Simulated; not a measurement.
Start from `BCBF` and change one atom or group to get `FB[CH2][GeH3]`.

PBE0-D4/def2-TZVP geometries, multiplicity 1. Each molecule was computed in one conformer, which needn't be the lowest.

Scalar relativity is left out up to krypton.

| property | `BCBF` |
| --- | --- |
| LUMO energy (PBE/def2-TZVPP) / eV | -2.73 |
| ideal-gas entropy at 298 K and 1 bar (rigid rotor, harmonic PBE0-D4/def2-TZVP) / J/(mol·K) | 305 |
| HOMO–LUMO gap (PBE/def2-TZVPP) / eV | 4.78 |
| size of the dipole moment (PBE/def2-TZVPP) / D | 1.11 |
| zero-point energy (PBE0-D4/def2-TZVP) / kJ/mol | 164.5 |
| HOMO–LUMO gap (ωB97M-V/def2-TZVPP) / eV | 11.48 |

(1) Give the same properties after the change, and the shifts. (An estimate is asked.)

## Answers

(1) Computed: 
```json
{"property": "LUMO energy (PBE/def2-TZVPP) / eV", "`FB[CH2][GeH3]`": "-1.66", "shift": "1.07"}
{"property": "ideal-gas entropy at 298 K and 1 bar (rigid rotor, harmonic PBE0-D4/def2-TZVP) / J/(mol·K)", "`FB[CH2][GeH3]`": "338", "shift": "33"}
{"property": "HOMO–LUMO gap (PBE/def2-TZVPP) / eV", "`FB[CH2][GeH3]`": "5.65", "shift": "0.87"}
{"property": "size of the dipole moment (PBE/def2-TZVPP) / D", "`FB[CH2][GeH3]`": "1.40", "shift": "0.29"}
{"property": "zero-point energy (PBE0-D4/def2-TZVP) / kJ/mol", "`FB[CH2][GeH3]`": "172.9", "shift": "8.4"}
{"property": "HOMO–LUMO gap (ωB97M-V/def2-TZVPP) / eV", "`FB[CH2][GeH3]`": "12.18", "shift": "0.70"}
```

With PBE0 the HOMO rises by 0.22 eV and the LUMO rises by 1.05 eV, so the gap widens by about 0.83 eV. PBE moves the HOMO by 0.20 eV and ωB97M-V by 0.28 eV. The zero-point energy changes by 8.4 kJ/mol with +3 modes. Dipoles are sizes alone; their direction can turn.

Positive LUMOs are unbound, so they and the gaps depend on the basis.

Wall times of runs on species here (9 to 10 atoms): PBE0-D4/def2-TZVPP single point (2 runs), 2.4 to 3.7 s each; B97M-V/def2-TZVPP single point (2 runs), 8 to 8.5 s each; wB97M-V/def2-TZVPP single point (2 runs), 9 to 12 s each; PBE0-D4/def2-TZVP relaxation (2 runs), 19 to 51 s each; PBE0-D4/def2-TZVP vibrational analysis (2 runs), 83 s to 2.4 min each. They ran on 2 to 4 threads of Arm Neoverse V2 or virtual AMD Turin. The hosts were shared, so the times are rough. The program was a development build.
